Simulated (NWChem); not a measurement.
Species: BPH₆; SMILES of its parts B.P

```xyz
8

B      0.0000     0.0000    -1.3739
H      0.8380     0.8380    -1.6643
H      0.3067    -1.1448    -1.6643
H     -1.1448     0.3067    -1.6643
P      0.0000     0.0000     0.5478
H      1.2071    -0.3235     1.2153
H     -0.8837    -0.8837     1.2153
H     -0.3235     1.2071     1.2153
```
Atoms are numbered in this order, from 1.

Program: NWChem. Pople sets run with spherical d functions. Medium grid unless said otherwise, to which SCAN and Minnesota functionals are sensitive. Coordinates come from a PBE0/def2-SVP optimisation. Total energies of different functionals are on different scales.

```json
[
 {"level": "B3LYP/6-31G*", "energy (Ha)": "-369.7830", "highest occupied level (eV)": "-8.16", "orbital gap (eV)": "8.77", "dipole (D)": "4.07"},
 {"level": "PBE/6-31G*", "energy (Ha)": "-369.5329", "highest occupied level (eV)": "-7.03", "orbital gap (eV)": "6.92", "dipole (D)": "3.95"},
 {"level": "BHandHLYP/6-31G*", "energy (Ha)": "-369.7299", "highest occupied level (eV)": "-9.68", "orbital gap (eV)": "11.52", "dipole (D)": "4.26"},
 {"level": "SCAN/6-31G*", "energy (Ha)": "-369.7595", "highest occupied level (eV)": "-7.41", "orbital gap (eV)": "7.55", "dipole (D)": "4.08"},
 {"level": "LDA (Slater exchange, VWN5)/6-31G*", "energy (Ha)": "-368.1368", "highest occupied level (eV)": "-7.03", "orbital gap (eV)": "6.83", "dipole (D)": "3.95"},
 {"level": "r2SCAN/6-31G*", "energy (Ha)": "-369.7018", "highest occupied level (eV)": "-7.40", "orbital gap (eV)": "7.55", "dipole (D)": "4.08"},
 {"level": "LRC-wPBEh/6-31G*", "energy (Ha)": "-369.5971", "highest occupied level (eV)": "-10.28", "orbital gap (eV)": "12.79", "dipole (D)": "4.25"},
 {"level": "BP86/6-31G*", "energy (Ha)": "-369.7891", "highest occupied level (eV)": "-7.15", "orbital gap (eV)": "6.95", "dipole (D)": "3.95"}
]
```
